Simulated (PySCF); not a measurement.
Z-matrix (Å, degrees):
```
C
C 1 1.2935
O 2 1.3165 1 84.63
H 2 1.0832 1 145.41 3 -179.98
Si 1 1.8128 2 174.48 4 176.94
H 5 1.4837 1 110.68 2 63.89
H 5 1.4837 6 109.53 1 122.27
H 5 1.4847 6 110.42 7 121.81
```
Charge 0, spin multiplicity 1.

Question: Estimate the LUMO, dipole moment, HOMO, total energy and HOMO–LUMO gap that PBE0-D3(BJ)/def2-TZVP run with PySCF returns for this input.

Answer: 
```yaml
LUMO: -1.45 eV
dipole_moment: 2.01 D
HOMO: -6.31 eV
total_energy: -442.9614 Ha
HOMO–LUMO gap: 4.86 eV
```
